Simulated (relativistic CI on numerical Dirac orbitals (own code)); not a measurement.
**Level scheme of Pa XXVII**

Computed by Dirac-Coulomb-Breit CI, separate exchange-only KLI orbitals for each configuration, model QED, unscaled Slater integrals (own radial code, finite nucleus).

CI space (outside the closed core [Kr] 4d10): 4f14.5s2.5p3, 4f14.5s.5p4, 4f14.5s2.5p2.5d, 4f14.5s.5p3.5d, 4f14.5s2.5p2.5f, 4f13.5s2.5p4, 4f14.5s.5p3.5f, 4f14.5s2.5p2.5g, 4f14.5p4.5d, 4f14.5s2.5p2.6s, 4f14.5s.5p2.5d2, 4f14.5s.5p3.5g, 4f14.5s2.5p.5d.5f, 4f14.5s2.5p2.6p, 4f13.5s2.5p3.5d, 4f14.5p4.6s, 4f14.5s.5p3.6s, 4f14.5s.5p2.5d.6s, 4f14.5s2.5p2.6d, 4f14.5s2.5p.5f.6s, 4f14.5p5, 4f13.5p6, 4f14.5s2.5p.5d2, 4f14.5s2.5d3, 4f14.5s.5p.5d3, 4f14.5s2.5d2.5f, 4f14.5s.5p.5d2.5f, 4f14.5p3.5d2, 4f14.5p2.5d3, 4f14.5p2.5d2.5f, 4f13.5p4.5d2, 4f14.5s2.5p.5f2, 4f14.5s2.5d.5f2, 4f14.5s.5p.5d.5f2, 4f14.5s2.5f3, 4f14.5s.5p.5f3, 4f14.5s2.5p.5d.6s, 4f14.5s2.5d2.6s, 4f14.5s.5p.5d2.6s, 4f14.5s2.5d.5f.6s, 4f14.5s.5p.5d.5f.6s, 4f14.5p4.5f, 4f13.5p5.5f, 4f14.5s.5p2.5d.5f, 4f14.5p2.5d.5f2, 4f14.5s2.5p.6s2, 4f14.5s2.5d.6s2, 4f14.5s.5p.5d.6s2, 4f14.5s2.5f.6s2, 4f14.5s.5p.5f.6s2. Double excitations out of closed p, d and f shells are left out; levels of such configurations are missing from the list, as are those of other unlisted configurations, and high levels can miss mixing partners. These lack a partner that the ground configuration has and come out too high: 4f13.5s2.5p3.5d, 4f14.5s2.5p2.5g, 4f14.5s.5p3.5g, 4f14.5s2.5p2.6p, 4f14.5s2.5p2.6d.

The lowest level is 4f14.5s2.5p3 2P°_3/2, with 47 % of that term; Hund's rules for 4f14.5s2.5p3 give 4S° with J = 3/2, of which the calculation keeps J, while another term leads.

| No. | Configuration | Term | J | E (cm⁻¹) | % | Next component (%) | Lifetime (s) |
| --- | --- | --- | --- | --- | --- | --- | --- |
| 1 | 4f14.5s2.5p3 | 2P° | 3/2 | 0 | 47 | 26 2D° |  |
| 2 | 4f14.5s2.5p3 | 4S° | 3/2 | 474580 | 54 | 44 2D° | 4.97e-07 |
| 3 | 4f14.5s2.5p3 | 2D° | 5/2 | 501836 | 99 | 1 4f14.5s.5p3.5d 2D° | 1.75e-06 |
| 4 | 4f14.5s2.5p3 | 2P° | 1/2 | 536418 | 99 |  | 6.86e-07 |
| 5 | 5p2(1S).5d | 2D | 3/2 | 807234 | 38 | 35 4F | 7.54e-11 |
| 6 | 5p2(1S).5d | 2D | 5/2 | 918875 | 25 | 17 4D | 9.24e-12 |
| 7 | 5s.5p4(3P) | 4P | 5/2 | 1007794 | 58 | 21 2D | 4.87e-12 |
| 8 | 4f14.5s2.5p3 | 2P° | 3/2 | 1016244 | 52 | 28 2D° | 2.22e-07 |
| 9 | 5s.5p4(1S) | 2S | 1/2 | 1071766 | 57 | 30 4P | 5.10e-12 |
| 10 | 5s.5p4(3P) | 2P | 3/2 | 1082447 | 38 | 34 2D | 2.50e-12 |
| 11 | 5p2(1D).5d | 2F | 5/2 | 1280424 | 47 | 46 4F | 1.11e-10 |
| 12 | 5p2(3P).5d | 4F | 3/2 | 1281748 | 37 | 27 4D | 1.90e-11 |
| 13 | 5p2(3P).5d | 4D | 1/2 | 1282549 | 80 | 15 2P | 1.06e-10 |
| 14 | 5p2(1D).5d | 2G | 7/2 | 1306721 | 47 | 27 2F | 9.50e-09 |
| 15 | 5p2(3P).5d | 4D | 7/2 | 1369471 | 48 | 36 4F | 1.31e-09 |
| 16 | 5p2(3P).5d | 2D | 5/2 | 1374553 | 31 | 26 4P | 8.55e-13 |
| 17 | 5p2(1D).5d | 2D | 3/2 | 1380667 | 34 | 32 2P | 1.30e-12 |
| 18 | 5p2(3P).5d | 4P | 3/2 | 1383044 | 45 | 31 2P | 1.23e-12 |
| 19 | 5p2(1D).5d | 2P | 1/2 | 1386760 | 37 | 36 4P | 7.88e-13 |
| 20 | 5p2(1D).5d | 2D | 5/2 | 1398542 | 35 | 26 2F | 6.31e-12 |
| 21 | 5p2(1D).5d | 2G | 9/2 | 1398603 | 60 | 39 4F | 1.01e-05 |
| 22 | 5p2(1D).5d | 2F | 7/2 | 1468535 | 54 | 23 2G | 2.34e-12 |
| 23 | 5p2(3P).5d | 2D | 5/2 | 1471604 | 35 | 28 4P | 1.39e-12 |
| 24 | 5p2(3P).5d | 2D | 3/2 | 1474949 | 58 | 16 4D | 3.65e-12 |
| 25 | 5p2(3P).5d | 2P | 1/2 | 1481867 | 46 | 35 2S | 2.85e-12 |
| 26 | 5s.5p4(3P) | 4P | 3/2 | 1522222 | 53 | 19 4f14.5s2.5p2.5d 2P | 2.09e-12 |
| 27 | 5s.5p4(1D) | 2D | 5/2 | 1558609 | 62 | 18 4P | 2.15e-12 |
| 28 | 5s.5p4(3P) | 2P | 1/2 | 1610326 | 50 | 29 4P | 1.15e-12 |
| 29 | 5s.5p4(3P) | 2P | 3/2 | 1611638 | 46 | 36 2D | 1.29e-12 |
| 30 | 5s.5p3(2P°)<3P°>.5d | 4D° | 5/2 | 1787364 | 28 | 22 6D° | 3.57e-11 |
| 31 | 5s.5p3(2P°)<3P°>.5d | 4P° | 1/2 | 1791908 | 44 | 34 6D° | 4.04e-11 |
| 32 | 5s.5p3(4S°)<5S°>.5d | 6D° | 3/2 | 1792534 | 28 | 25 4D° | 2.01e-11 |
| 33 | 5s.5p3(2P°)<3P°>.5d | 4F° | 7/2 | 1802422 | 25 | 21 6D° | 8.09e-11 |
| 34 | 5s.5p3(2P°)<1P°>.5d | 2F° | 5/2 | 1847776 | 20 | 16 4G° | 3.22e-11 |
| 35 | 5p2(1D).5d | 2D | 3/2 | 1850258 | 32 | 26 4P | 8.11e-13 |
| 36 | 5p2(3P).5d | 4P | 1/2 | 1852564 | 40 | 36 2P | 9.17e-13 |
| 37 | 5s.5p3(2P°)<1P°>.5d | 2D° | 3/2 | 1852836 | 26 | 26 4F° | 5.04e-12 |
| 38 | 5p2(1D).5d | 2D | 5/2 | 1853683 | 26 | 23 2F | 9.39e-13 |
| 39 | 5p2(3P).5d | 2F | 7/2 | 1863510 | 45 | 23 4F | 1.05e-12 |
| 40 | 5s.5p3(2P°)<3P°>.5d | 4F° | 9/2 | 1874317 | 45 | 33 6D° | 6.37e-11 |
| 41 | 5p2(3P).5d | 2F | 7/2 | 1885840 | 57 | 29 4D | 9.37e-12 |
| 42 | 5p2(3P).5d | 4F | 9/2 | 1889542 | 60 | 39 2G | 3.98e-07 |
| 43 | 5s.5p3(2P°)<3P°>.5d | 4D° | 1/2 | 1894693 | 50 | 33 2P° | 2.69e-12 |
| 44 | 5p2(3P).5d | 2P | 1/2 | 1897389 | 44 | 28 2S | 2.10e-11 |
| 45 | 4f13.5p4(1D) | 2F° | 7/2 | 1901014 | 39 | 22 4D° | 4.72e-11 |

Energies count from the lowest computed level; ° marks odd parity; lifetimes are radiative, by E1, M1, E2, M2, E3 decay to levels of this space only. Percentages are summed over parent terms; the parents shown are those of the largest component, closed shells are left out there, and <> holds an intermediate term.

The mean weight of the leading LS term, summed over parents, in these 45 levels is 46 %, and that of the leading jj configuration (from the same eigenvectors) 87 %, so jj coupling describes them better and the LS labels are nominal.

At this charge energies of transitions that change n are usually good to better than 1 %, and those within a shell (Δn = 0) to a few per cent.

LS names give the leading component of a level, which can be under half, so a name can repeat, a term be missing and a line seem to break the LS rules.

Timing: the run behind this needed 14 s on one thread of Arm Neoverse V2. The host was shared with other jobs.
